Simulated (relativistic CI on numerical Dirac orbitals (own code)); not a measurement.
Calculated levels, Fl XXII

Computed by Dirac-Coulomb-Breit CI, KLI orbitals optimised for each configuration, model QED (radiative potential, 1s self-energy scaled to tabulated hydrogen-like ionisation energies up to Z = 110 and extrapolated), unscaled Slater integrals (own radial code, finite nucleus).

CI space (outside the closed core [Xe] 4f14 5d10 6p6): 5f7 6s2, 5f9, 5f8 6s, 5f8 7s, 5f5 6s2 7s2, 5f7 7s2. Levels of other configurations are missing.

The lowest level is 5f7 6s2 6P°_7/2, with 22 % of that term; Hund's rules for 5f7 6s2 give 8S° with J = 7/2, of which the calculation keeps J, while another term leads.

```
No.  Configuration  Term     J  E (cm⁻¹)   %  Next component (%)  Landé g
  1        5f7 6s2   6P°   7/2       0.0  22              21 4D°    1.411
  2        5f7 6s2   8S°   7/2   42172.8  27              18 4H°    1.289
  3        5f7 6s2   4D°   5/2   67193.3  20              18 4F°    1.284
  4        5f7 6s2   4H°   9/2   68644.1  23              17 4G°    1.134
  5        5f7 6s2   4K°  17/2   77291.8  31              23 2L°    1.106
  6        5f7 6s2   4H°   7/2   79905.1  14              12 4D°    1.168
  7        5f7 6s2   4H°  11/2   83334.4  18              17 6I°    1.092
  8        5f7 6s2   6P°   3/2   84980.3  25              18 4S°    1.780
  9        5f7 6s2   4H°  13/2   87178.5  20              20 2I°    1.087
 10        5f7 6s2   4G°   9/2   91221.6  14              14 2G°    1.131
 11        5f7 6s2   4K°  15/2   95456.7  22              22 6I°    1.126
 12        5f7 6s2   4D°   5/2  103027.5  18              17 6D°    1.095
 13        5f7 6s2   6G°  11/2  103818.9  20              20 4H°    1.163
 14        5f7 6s2   4D°   7/2  104301.4  21              20 8S°    1.265
 15        5f7 6s2   4H°  13/2  111397.8  20              18 4I°    1.135
 16        5f7 6s2   4D°   3/2  114995.3  30              23 4F°    0.842
 17        5f7 6s2   4G°   7/2  115057.7  20              17 2G°    1.061
 18        5f7 6s2   6D°   9/2  121683.6  26              22 6I°    1.194
 19        5f7 6s2   4D°   1/2  124020.9  57              16 2P°    0.327
 20        5f7 6s2   2G°   9/2  128078.0  21              20 2H°    1.043
 21        5f7 6s2   6I°  17/2  129016.5  35              24 4N°    1.069
 22        5f7 6s2   6P°   5/2  129129.2  37              15 4D°    1.318
 23        5f7 6s2   6I°  11/2  131230.6  38              18 4G°    1.119
 24        5f7 6s2   6D°   7/2  132837.5  27              21 6I°    1.094
 25        5f7 6s2   6I°  13/2  136399.5  42              14 4H°    1.110
 26        5f7 6s2   6D°   3/2  138362.0  19              15 6F°    1.400
 27        5f7 6s2   6I°  15/2  138520.0  34              17 2K°    1.117
 28        5f7 6s2   6D°   1/2  140168.5  57              15 6F°    2.180
 29        5f7 6s2   2F°   5/2  142487.0  30              22 4G°    0.845
 30        5f7 6s2   4N°  19/2  145418.0  34              28 2M°    1.049
```

Energies count from the lowest computed level; ° marks odd parity.

The mean weight of the leading LS term, summed over parents, in these 30 levels is 27 %, and that of the leading jj configuration (from the same eigenvectors) 79 %, so jj coupling describes them better and the LS labels are nominal.

At this charge energies of transitions that change n are usually good to better than 1 %, and those within a shell (Δn = 0) to a few per cent. Terms inside the open d or f shell come out 10 to 20 % too wide with unscaled integrals.

LS names give the leading component of a level, which can be under half, so a name can repeat, a term be missing and a line seem to break the LS rules.

Time and hardware: the run behind this took 2.1 s (wall time) on one thread (processor not recorded).
